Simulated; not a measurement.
Problem. The tennessine ion Ts11+ is in [Rn] 5f14 6d6. Method: scalar-relativistic Kohn-Sham, BLYP, spin-polarised, spherical densities, finite nucleus; Fermi nuclear charge, rms radius of each element as measured or else 0.836 A^(1/3) + 0.57 fm; computed with a radial shooting solver on a logarithmic mesh with Libxc functionals. Open shells are filled with parallel spins first. One electron is removed from 5f, 6p, 6s, 6d in turn, with full relaxation. Which removal costs least, and what does each cost?

Solution. 6d 185.14 eV; 6p 265.74 eV; 5f 314.25 eV; 6s 374.75 eV. The 6d electron leaves first.

Time and hardware: 5 timed runs behind this needed 0.45 to 0.48 s of wall time each (median 0.46 s), on one thread (processor not recorded).
